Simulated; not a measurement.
Born–Oppenheimer molecular dynamics of C3H6LiO (11 atoms, charge 1, multiplicity 1). It starts from a relaxed structure.

The calculation used UKS revPBE/STO-3G.

```json
{
 "ensemble": "NVT, Langevin thermostat",
 "time step": "0.5 fs",
 "steps asked": "267",
 "set temperature": "2000 K",
 "friction": "0.01 /fs",
 "seed": "434212"
}
```

Frames 2.5 fs apart, positions in Å, forces in eV/Å.

Velocities at 20.0 fs (Å/ps):

```
Li 38.96 2.79 4.35
C -7.80 0.31 -7.58
C -3.69 -14.88 12.23
C -2.84 -5.25 18.20
O 6.15 4.67 -8.35
H -16.73 19.91 28.12
H -40.30 -30.94 -30.42
H -12.10 -7.68 -0.56
H -12.83 24.42 -5.13
H 10.50 0.46 36.17
H -67.75 -6.54 24.10
```

```xyz
11
Properties=species:S:1:pos:R:3:forces:R:3 time_fs=20.0 energy_less_start_eV=0.773 T=1310
Li -0.866 -0.059 -3.137 -0.03 0.04 0.97
C 0.273 -1.428 0.426 0.05 -1.32 -2.62
C -0.330 -0.108 -0.180 1.95 -0.50 1.44
C -0.074 1.179 0.706 -2.27 0.18 -1.65
O -0.711 -0.013 -1.411 -0.18 -0.22 -0.44
H -0.292 -2.376 0.127 0.75 1.00 -0.24
H 1.363 -1.451 0.063 -1.15 -0.24 -0.03
H 0.357 -1.478 1.487 -0.26 0.70 2.00
H -0.618 1.901 0.063 0.96 1.15 -0.11
H -0.773 1.202 1.585 1.17 -0.65 0.43
H 1.032 1.385 0.842 -1.00 -0.15 0.25
11
Properties=species:S:1:pos:R:3:forces:R:3 time_fs=22.5 energy_less_start_eV=0.905 T=1145
Li -0.764 -0.050 -3.119 -0.11 0.05 0.68
C 0.257 -1.425 0.408 -0.87 -0.56 1.43
C -0.343 -0.142 -0.151 1.21 1.64 -0.75
C -0.091 1.168 0.743 -8.05 0.25 -2.75
O -0.694 -0.010 -1.425 0.35 -0.47 1.73
H -0.309 -2.313 0.195 -0.92 -1.20 -1.09
H 1.240 -1.544 -0.024 1.32 -0.13 -0.47
H 0.322 -1.489 1.518 0.24 0.93 -0.15
H -0.615 1.965 0.072 1.38 -0.58 1.20
H -0.718 1.195 1.692 0.84 -0.60 -0.56
H 0.890 1.373 0.905 4.61 0.67 0.73
11
Properties=species:S:1:pos:R:3:forces:R:3 time_fs=25.0 energy_less_start_eV=0.642 T=1240
Li -0.673 -0.046 -3.099 -0.15 0.06 0.50
C 0.240 -1.413 0.395 -0.53 -1.94 2.63
C -0.352 -0.160 -0.124 0.66 3.39 -2.34
C -0.144 1.166 0.755 -0.05 -0.43 0.08
O -0.666 -0.014 -1.427 0.42 -0.52 2.47
H -0.365 -2.294 0.195 -0.93 -0.76 -0.65
H 1.179 -1.634 -0.119 1.07 0.15 -0.04
H 0.304 -1.438 1.538 0.55 0.52 -1.34
H -0.558 1.998 0.182 -0.24 0.71 -0.30
H -0.627 1.158 1.766 -0.17 -0.51 -0.42
H 0.950 1.392 0.982 -0.64 -0.67 -0.60
11
Properties=species:S:1:pos:R:3:forces:R:3 time_fs=27.5 energy_less_start_eV=1.008 T=1099
Li -0.596 -0.040 -3.074 -0.17 0.06 0.36
C 0.223 -1.411 0.386 -0.76 -4.09 0.28
C -0.361 -0.151 -0.102 0.51 3.62 -3.33
C -0.204 1.164 0.766 4.22 -1.52 1.98
O -0.631 -0.015 -1.421 0.24 -0.32 2.51
H -0.452 -2.332 0.137 0.60 1.44 0.41
H 1.163 -1.699 -0.171 -0.09 0.62 0.54
H 0.328 -1.380 1.486 0.49 -0.11 0.04
H -0.557 2.048 0.322 -1.25 1.96 -1.43
H -0.552 1.102 1.816 -0.74 -0.50 -0.03
H 1.000 1.406 1.022 -3.06 -1.18 -1.33
11
Properties=species:S:1:pos:R:3:forces:R:3 time_fs=30.0 energy_less_start_eV=0.774 T=1229
Li -0.521 -0.033 -3.038 -0.17 0.07 0.08
C 0.206 -1.433 0.376 -0.33 -2.34 -2.46
C -0.375 -0.124 -0.093 1.11 1.80 -3.20
C -0.245 1.151 0.782 1.48 1.23 1.93
O -0.598 -0.019 -1.408 -0.14 0.13 1.98
H -0.483 -2.298 0.104 0.16 0.73 0.67
H 1.153 -1.747 -0.186 -0.61 0.94 0.58
H 0.372 -1.344 1.407 0.57 -0.42 2.69
H -0.635 2.146 0.418 -0.31 -1.07 -0.22
H -0.499 1.017 1.877 -0.94 -0.37 -0.84
H 0.872 1.378 1.008 -0.81 -0.70 -1.18
11
Properties=species:S:1:pos:R:3:forces:R:3 time_fs=32.5 energy_less_start_eV=0.935 T=1154
Li -0.459 -0.038 -3.003 -0.15 0.06 -0.25
C 0.194 -1.467 0.358 1.10 1.74 1.91
C -0.395 -0.093 -0.102 1.90 -0.47 -1.39
C -0.282 1.140 0.810 -4.84 1.33 0.81
O -0.563 -0.031 -1.390 -0.69 0.74 0.21
H -0.491 -2.241 0.103 -1.61 -1.52 0.23
H 1.128 -1.771 -0.164 0.18 0.71 -0.28
H 0.439 -1.339 1.449 -0.42 -0.85 -0.50
H -0.753 2.185 0.502 0.54 -2.57 0.31
H -0.518 0.877 1.889 -0.82 0.08 -0.88
H 0.716 1.312 0.945 4.80 0.75 -0.16
11
Properties=species:S:1:pos:R:3:forces:R:3 time_fs=35.0 energy_less_start_eV=0.693 T=1357
Li -0.399 -0.053 -2.980 -0.12 0.05 -0.45
C 0.186 -1.489 0.349 -0.46 1.57 3.29
C -0.411 -0.063 -0.112 2.16 -2.26 0.50
C -0.339 1.135 0.843 0.03 -0.51 0.44
O -0.529 -0.048 -1.377 -0.99 1.25 -1.68
H -0.555 -2.266 0.106 -0.50 -0.31 0.53
H 1.092 -1.793 -0.173 0.83 0.43 -0.83
H 0.474 -1.391 1.477 -0.88 -0.73 -1.79
H -0.847 2.093 0.597 -0.09 -0.32 -0.30
H -0.604 0.747 1.849 -0.22 0.32 0.09
H 0.768 1.264 0.861 0.24 0.50 0.20
11
Properties=species:S:1:pos:R:3:forces:R:3 time_fs=37.5 energy_less_start_eV=1.309 T=1108
Li -0.343 -0.072 -2.971 -0.11 0.03 -0.50
C 0.184 -1.489 0.354 -1.62 -0.80 -0.14
C -0.421 -0.043 -0.108 2.20 -3.19 1.02
C -0.398 1.126 0.884 4.73 -2.88 -0.65
O -0.495 -0.058 -1.375 -0.99 1.55 -1.84
H -0.644 -2.300 0.143 1.42 1.46 0.53
H 1.102 -1.801 -0.235 -0.74 0.67 0.09
H 0.462 -1.500 1.418 -0.16 -0.03 0.43
H -0.970 1.971 0.646 -1.16 2.50 -0.89
H -0.705 0.667 1.829 0.26 0.21 0.95
H 0.875 1.236 0.789 -3.82 0.46 1.00
11
Properties=species:S:1:pos:R:3:forces:R:3 time_fs=40.0 energy_less_start_eV=1.361 T=1063
Li -0.291 -0.095 -2.966 -0.08 0.03 -0.65
C 0.182 -1.488 0.362 -1.33 -1.03 -2.40
C -0.425 -0.037 -0.097 2.03 -3.74 0.05
C -0.435 1.106 0.924 1.01 -0.48 -1.18
O -0.464 -0.063 -1.386 -0.91 1.65 -0.12
H -0.663 -2.276 0.189 1.27 1.21 -0.07
H 1.098 -1.785 -0.301 -1.59 0.69 0.90
H 0.451 -1.628 1.383 0.54 0.45 1.98
H -1.140 1.958 0.648 1.29 -0.31 0.14
H -0.784 0.606 1.870 0.76 0.65 0.03
H 0.791 1.211 0.795 -2.98 0.88 1.32
11
Properties=species:S:1:pos:R:3:forces:R:3 time_fs=42.5 energy_less_start_eV=1.315 T=1121
Li -0.244 -0.121 -2.969 -0.04 0.03 -0.80
C 0.185 -1.487 0.374 0.05 0.87 0.95
C -0.415 -0.045 -0.086 1.78 -3.56 -0.96
C -0.466 1.076 0.960 -5.98 -0.17 -0.48
O -0.436 -0.066 -1.401 -0.84 1.59 1.84
H -0.632 -2.184 0.261 -1.08 -1.06 -1.00
H 1.026 -1.717 -0.323 -0.26 -0.18 0.25
H 0.458 -1.733 1.439 0.33 1.32 -0.35
H -1.251 1.938 0.680 2.37 -1.52 0.56
H -0.821 0.557 1.925 0.85 0.91 -0.91
H 0.573 1.246 0.906 2.81 1.77 0.91
11
Properties=species:S:1:pos:R:3:forces:R:3 time_fs=45.0 energy_less_start_eV=1.065 T=1282
Li -0.198 -0.149 -2.983 -0.04 0.03 -0.69
C 0.191 -1.485 0.392 -0.97 1.68 2.54
C -0.402 -0.063 -0.086 2.18 -2.24 -0.60
C -0.520 1.047 0.994 -1.70 -1.15 -1.48
O -0.413 -0.076 -1.412 -0.81 1.51 2.53
H -0.660 -2.108 0.290 -1.69 -1.84 -1.03
H 0.948 -1.682 -0.322 1.55 -1.05 -1.23
H 0.488 -1.774 1.456 0.20 1.57 -0.85
H -1.233 1.842 0.744 -0.09 0.58 -0.13
H -0.803 0.528 1.917 -0.20 -0.09 0.60
H 0.500 1.372 1.077 1.56 1.01 0.35
11
Properties=species:S:1:pos:R:3:forces:R:3 time_fs=47.5 energy_less_start_eV=1.209 T=1147
Li -0.164 -0.189 -3.014 -0.09 0.06 -0.28
C 0.193 -1.471 0.415 -2.05 -0.90 -1.34
C -0.387 -0.092 -0.095 2.18 -0.56 0.17
C -0.579 1.011 1.026 4.99 -0.08 -1.64
O -0.399 -0.090 -1.422 -0.72 1.38 2.28
H -0.755 -2.117 0.251 1.38 0.09 0.08
H 0.957 -1.712 -0.357 -0.05 -0.61 0.22
H 0.560 -1.737 1.425 -0.02 1.07 0.35
H -1.222 1.804 0.807 -2.24 2.03 -0.66
H -0.770 0.481 1.926 -0.91 -0.89 1.76
H 0.507 1.547 1.245 -2.46 -1.58 -0.95
```

Of the whole run (134 fs, mean temperature of the second half 1512 K): The mean temperature of the second half is 24 % below the set value. A run of 0.13 ps of so small a system gives no equilibrium averages. Limits of this set-up: minimal basis, the dipole of an ion depends on the origin.

The run took 11 min on 1 thread of Arm Neoverse V2, with other jobs on the host, peak memory 0.12 GiB.
